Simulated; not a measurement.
Species: Pa27+. Configuration: [Kr] 4d10 4f14 5s2 5p2.

Calculated with a radial shooting solver on a logarithmic mesh with Libxc functionals: scalar-relativistic Kohn-Sham, LB94 model potential, spin-polarised, spherical densities, finite nucleus; open shells are filled with parallel spins first (spin-orbit coupling, left out, can overturn this in heavy ions); Fermi nuclear charge, rms radius 5.6995 fm.

Energy parts (eV):
| part | energy |
|---|---|
| kinetic | 858545.08 |
| electron-nucleus | -1803663.44 |
| Hartree | 225331.33 |
(The LB94 potential has no energy functional, so no total or exchange-correlation energy is given.)

Orbitals (lengths in bohr, moments of r in powers of bohr):
| orbital | occ. | eigenvalue (eV) | <1/r> | <r> |
|---|---|---|---|---|
| 1s up | 1 | -113984.3 | 120.4 | 0.01386 |
| 1s down | 1 | -113984.2 | 120.4 | 0.01386 |
| 2s up | 1 | -21847.20 | 28.38 | 0.05816 |
| 2s down | 1 | -21846.79 | 28.38 | 0.05817 |
| 2p up | 3 | -18358.60 | 23.87 | 0.05401 |
| 2p down | 3 | -18358.03 | 23.87 | 0.05401 |
| 3s up | 1 | -6037.399 | 10.48 | 0.1499 |
| 3s down | 1 | -6036.943 | 10.48 | 0.1499 |
| 3p up | 3 | -5065.185 | 9.209 | 0.1538 |
| 3p down | 3 | -5064.745 | 9.209 | 0.1538 |
| 3d up | 5 | -4206.054 | 8.562 | 0.1397 |
| 3d down | 5 | -4205.696 | 8.562 | 0.1397 |
| 4s up | 1 | -2044.093 | 4.584 | 0.3242 |
| 4s down | 1 | -2043.659 | 4.582 | 0.3243 |
| 4p up | 3 | -1724.786 | 4.055 | 0.3476 |
| 4p down | 3 | -1724.606 | 4.052 | 0.3479 |
| 4d down | 5 | -1398.058 | 3.681 | 0.3591 |
| 4d up | 5 | -1398.017 | 3.684 | 0.3587 |
| 4f down | 7 | -1051.094 | 3.369 | 0.3507 |
| 4f up | 7 | -1051.028 | 3.373 | 0.3503 |
| 5s down | 1 | -945.0092 | 2.252 | 0.6308 |
| 5s up | 1 | -944.3287 | 2.244 | 0.6323 |
| 5p up | 2 | -829.9652 | 2.016 | 0.6858 |
| 5p down | 0 | -829.9245 | 2.026 | 0.6837 |

The highest occupied level is 5p up at -829.97 eV. The spin density at the nucleus is -32.73 e/bohr^3 (1s -17.35, 2s 18.51, 3s 10.13, 4s 21.42, 5s -65.44). Summed over all electrons, <r^2> = 6.947 bohr^2, which gives a Langevin (diamagnetic) susceptibility term of -5.5 x 10^-6 cm^3/mol. The density falls to 0.001 e/bohr^3 at r = 1.46 bohr. Spin moment in Bohr magnetons: 2. The electron density at the nucleus is 6.308e+06 e/bohr^3 (large components only). For comparison, the ionisation energy in NIST's Atomic Spectra Database is 880 eV (theoretical). In exact Kohn-Sham theory the highest level is minus the ionisation energy, but local and semilocal functionals leave it too shallow, through self-interaction and a potential that decays too fast; potentials with the right tail come closer.

Time and hardware: the run behind this took 0.26 s (wall time) on one thread (processor not recorded).
